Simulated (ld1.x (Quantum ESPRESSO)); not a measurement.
**Scattering properties, PAW potential for N (Z = 7)**

```
Element                 : nitrogen
Generator               : ld1.x (Quantum ESPRESSO) 7.5
Type                    : PAW
Functional              : PBE
Relativity              : fully relativistic
Frozen core             : [He]
Valence charge          : 5
Reference configuration : 2s2 2p2 (charge +1)
Partial waves           : 2s (bound): rcut 0.65, rcutus 0.90 bohr; 2s channel at -1.2 Ry: rcut 0.65, rcutus 0.90 bohr; 2p (bound): rcut 1.95, rcutus 2.30 bohr; 2p channel at -0.3 Ry: rcut 1.95, rcutus 2.30 bohr; 3d channel at 0.1 Ry: rcut 1.50, rcutus 1.80 bohr; 3d channel at 1.5 Ry: rcut 1.50, rcutus 1.80 bohr
Local potential         : all-electron potential smoothed inside 1.55 bohr (lloc = -1)
Core correction         : Bessel-smoothed model core, default radius (core density twice the valence density)
Augmentation charge     : BESSEL, radius 0.60 bohr
```

Open shells are filled in proportion to 2j + 1 (rel_dist='average').

The phase is arctan(r·u′/u) with u = r·R(r), unwrapped; energies in Ry, scanned from -4 to 5 Ry. A pole is an energy at which the radial function vanishes at the test radius. The pseudo phase is shifted by a multiple of π to meet the all-electron one at the reference energy, and phase errors are pseudo minus all-electron; the curves can meet again beyond the range given. Levels narrower than the energy grid can be missing from the lists of poles.

Problem. For each channel, where are the poles, and over which energies does the pseudopotential scatter like the atom?

Solution.

```tsv
channel	radius (bohr)	reference energy (Ry)	poles, all-electron	poles, pseudo	unbroken range about the reference energy with phases within 0.05 rad	phase error 1 Ry above the reference energy (rad)
s	2.48	-2.39	-2.19, 3.89	-2.19, 3.89	the whole range	-0.000
p1/2	2.48	-1.52	-1.29, 3.83	-1.29, 2.47	below 0.6	-0.000
p3/2	2.48	-1.52	-1.29, 3.83	-1.29, 2.47	below 0.6	-0.000
d3/2	2.48	0.10	2.54	2.54	the whole range	+0.000
d5/2	2.48	0.10	2.54	2.54	the whole range	+0.000
```

The ghost test of this file was not conclusive.

Phases in the p1/2 channel:

| E (Ry) | all-electron | pseudo |
| --- | --- | --- |
| -4.00 | 1.339 | 1.335 |
| -3.76 | 1.328 | 1.324 |
| -3.52 | 1.315 | 1.311 |
| -3.28 | 1.300 | 1.296 |
| -3.04 | 1.281 | 1.277 |
| -2.80 | 1.257 | 1.252 |
| -2.56 | 1.222 | 1.218 |
| -2.32 | 1.169 | 1.164 |
| -2.08 | 1.068 | 1.063 |
| -1.84 | 0.773 | 0.766 |
| -1.60 | -0.714 | -0.715 |
| -1.36 | -1.497 | -1.498 |
| -1.12 | -1.677 | -1.678 |
| -0.88 | -1.766 | -1.767 |
| -0.64 | -1.832 | -1.833 |
| -0.40 | -1.895 | -1.895 |
| -0.16 | -1.966 | -1.966 |
| 0.08 | -2.057 | -2.059 |
| 0.32 | -2.185 | -2.196 |
| 0.56 | -2.385 | -2.429 |
| 0.80 | -2.719 | -2.861 |
| 1.04 | -3.221 | -3.512 |
| 1.28 | -3.727 | -4.032 |
| 1.52 | -4.065 | -4.316 |
| 1.76 | -4.266 | -4.477 |
| 2.00 | -4.391 | -4.581 |
| 2.24 | -4.475 | -4.655 |
| 2.48 | -4.536 | -4.715 |
| 2.72 | -4.582 | -4.767 |
| 2.96 | -4.619 | -4.815 |
| 3.20 | -4.649 | -4.864 |
| 3.44 | -4.676 | -4.918 |
| 3.68 | -4.699 | -4.979 |
| 3.92 | -4.720 | -5.055 |
| 4.16 | -4.740 | -5.156 |
| 4.40 | -4.759 | -5.300 |
| 4.64 | -4.779 | -5.517 |
| 4.88 | -4.798 | -5.850 |

Run time: the run behind this needed 1.9 s of wall time on one thread (processor not recorded).
